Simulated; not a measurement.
Starting geometry of a relaxation: LiCl, multiplicity 3.

```xyz
2

Li    -0.5628    -0.5266    -0.5803
Cl     0.5628     0.5266     0.5803
```
Charge 0, spin multiplicity 3.

Where does a relaxation with CAM-B3LYP/def2-TZVP, unrestricted as run take it?

After 12 energy evaluations the energy has fallen by 16.5 kcal/mol and it ends as separated Li + Cl (closest contact Li1···Cl2 4.8 Å), SMILES [Cl].[Li]. Against the intended bonding: No longer counted as bonds: Li1–Cl2 (1.93 → 4.77 Å). The end point (C∞v): shallow minimum of a very loose contact (lowest mode 18 cm⁻¹).

Final geometry:
```xyz
2

Li    -1.3918    -1.3022    -1.4350
Cl     1.3918     1.3022     1.4350
```

At this level the state lies 109.0 kcal/mol above the end found at multiplicity 1. At the end point <S²> = 2.00. Which piece holds the spin is not read from the run. Distances between the pieces and their soft modes are only loosely converged. Bonds are judged by distance (1.2 times the sum of covalent radii, 1.32 for bridging hydrogen, 1.5 where pieces are held stiffly; atoms across a flat four-ring of two O, N, S or halogen bridges, and doubly bridged s-block atoms, are not joined).
